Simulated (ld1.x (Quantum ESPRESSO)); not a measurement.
## Pm: RRKJ pseudisation with PBE, fully relativistic reference atom.

ld1.x (Quantum ESPRESSO) 7.5 was run on this input:

```
&input
   title='Pm', zed=61., rel=2, dft='PBE', iswitch=3,
   config='[Xe] 4f5 5d0 6s2 6p0', rel_dist='average',
   nld=7, rlderiv=4.10, eminld=-4.0, emaxld=5.0, deld=0.02
 /
 &inputp
   pseudotype=2, tm=.false., rho0=0.01, lloc=2,
   nlcc=.false.,
   file_pseudopw='Pm.UPF', file_wfcaegen='ae.wfc', file_wfcncgen='nc.wfc', file_beta='beta', file_chi='chi'
 /
4
6S  1  0   2.00   0.00  3.80  3.80  0.0
5P  2  1   6.00   0.00  1.45  1.45  0.0
4F  4  3   5.00   0.00  1.05  1.05  0.0
5D  3  2   0.00   0.00  2.15  2.15  0.0
 &test
   configts(1)='4f5 5p6 5d0 6s2 6p0'
 /
```

Command:

```bash
ld1.x < Pm.in > Pm.out
```

Output (shortened: banner, matrices, multipoles, cross overlaps and the repeated all-electron block are left out):

```
[... start of the log left out ...]
     s(5D/5D) =  1.000000  <r> =   3.3816  <r2> =   14.3655  r(max) =   2.2292
     s(6S/6S) =  1.000000  <r> =   4.3780  <r2> =   21.7747  r(max) =   3.7215
     s(6P/6P) =  1.000000  <r> =   5.8706  <r2> =   39.6418  r(max) =   4.8386
     s(6P/6P) =  1.000000  <r> =   6.2045  <r2> =   44.2684  r(max) =   5.0867

     ------------------------ End of All-electron run ------------------------

     --------------------- Generating NC pseudopotential ---------------------

      Generating local pot.: lloc=2, j= 1.50, matching radius rcloc =   2.1500

      Generating local pot.: lloc=2, j= 2.50, matching radius rcloc =   2.1500

     Fully relativistic calculation: |psi|^2

     Wfc 6S LC norm =  0.99997622 SC norm =  0.00002264 missing  0.00000114

     Wfc 5P LC norm =  0.99982038 SC norm =  0.00017961 missing  0.00000000

     Wfc 5P LC norm =  0.99983878 SC norm =  0.00016120 missing  0.00000002

     Wfc 4F LC norm =  0.99959640 SC norm =  0.00040360 missing  0.00000000

     Wfc 4F LC norm =  0.99960551 SC norm =  0.00039442 missing  0.00000007
     Message from routine compute phi:
     negative determinant

      ld=  -0.022839 f2ae  0.150663 faenor  0.395534
           0        1260        1259   100.89961743505836

 %%%%%%%%%%%%%%%%%%%%%%%%%%%%%%%%%%%%%%%%%%%%%%%%%%%%%%%%%%%%%%%%%%%%%%%%%%%%%%
     Error in routine compute_chi (1):
     n is too large
 %%%%%%%%%%%%%%%%%%%%%%%%%%%%%%%%%%%%%%%%%%%%%%%%%%%%%%%%%%%%%%%%%%%%%%%%%%%%%%

     stopping ...
```

The run stopped because the Bessel-function wave could not be built (negative determinant in compute_phi), and the routine for χ then failed on it.

The run took about 0.23 s on one core of a shared server CPU.
